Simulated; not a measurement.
All-electron atom: La4+ in [Kr] 4d10 5s2 5p5. Calculated with a radial shooting solver on a logarithmic mesh with Libxc functionals: scalar-relativistic Kohn-Sham, AM05, spin-polarised, spherical densities, finite nucleus; open shells are filled with parallel spins first (spin-orbit coupling, left out, can overturn this in heavy ions); Fermi nuclear charge, rms radius 4.855 fm.

Normalised radial functions P(r) = r R(r), r in bohr:

```
   r/bohr * 4p down, o 5s down (the largest magnitude, 1.37, reaches the edge; | marks zero, & curves that meet)
 0.001013                             *o
  0.00134                             *o
 0.001773                             *o
 0.002327                             *o
 0.003079                             * o
 0.004042                             * o
 0.005348                             |*o
 0.007075                             |* o
 0.009287                             | *o
  0.01229                             | *o
  0.01613                             |  o*
  0.02134                             | o  *
  0.02824                             |o     *
  0.03706                            o|        *
  0.04904                          o  |         *
  0.06437                        o    |         *
  0.08517                         o   |     *
   0.1127                            &|
   0.1479                    *        |  o
   0.1957              *              |      o
   0.2569                *            |     o
   0.3399                           o *
   0.4497                    o        |                *
   0.5903                    o        |                          *
    0.781                             |o                      *
    1.025                             |            o*
    1.356                             |    *             o
    1.795                             |*              o
    2.356                             *       o
    3.117                             * o
    4.091                             &
    5.413                             &
```

4p down: eigenvalue -237.35 eV, 2 radial nodes at r = 0.110, 0.338 bohr, <r> = 0.693 bohr, 90 % of the charge inside 1.01 bohr. 5s down: eigenvalue -74.145 eV, 4 radial nodes at r = 0.0309, 0.122, 0.323, 0.771 bohr, <r> = 1.51 bohr, 90 % of the charge inside 2.15 bohr.

Timing: the calculation behind this took 0.21 s of wall time on one thread (processor not recorded).
